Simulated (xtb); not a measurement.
Someone meant to run GFN2-xTB with ALPB(water) (xtb) on AlCl2 (SMILES [Cl][Al][Cl]), doublet, geometry from GFN2-xTB (such geometries of metal compounds can be far from the true shape) (the spin is typed, not shown lowest).

The xtb input:
```
$ xtb mol.xyz --gfn 2 --chrg 0 --uhf 1 --alpb dfm --json

# file mol.xyz
3

Al     0.42790656    -0.01574826     0.46996358
Cl     1.19006944     0.33144322    -1.40132717
Cl    -1.51729210    -0.31940043     1.04194326
```

The log (banner, timings and long lists left out):

```
   ID    Z sym.   atoms
    1   13 Al     1
    2   17 Cl     2, 3

           -------------------------------------------------
          |                Calculation Setup                |
           -------------------------------------------------

########################################################################
[ERROR] Program stopped due to fatal error
-2- Could not setup defaults
-1- solv_model_loadInternalParam: solvent: 'dfm' is not parametrized
########################################################################
```

**Question.** Find the mistake and give the fix.

**Answer.** The solvent name is not one that ALPB knows. The program stops before any SCF cycle: `-1- solv_model_loadInternalParam: solvent: 'dfm' is not parametrized`. Mend: a solvent from the ALPB list, here water, as in the mended run.
```diff
-$ xtb mol.xyz --gfn 2 --chrg 0 --uhf 1 --alpb dfm --json
+$ xtb mol.xyz --gfn 2 --chrg 0 --uhf 1 --alpb water --json
```
The mended run converges to -10.25672 Eh.
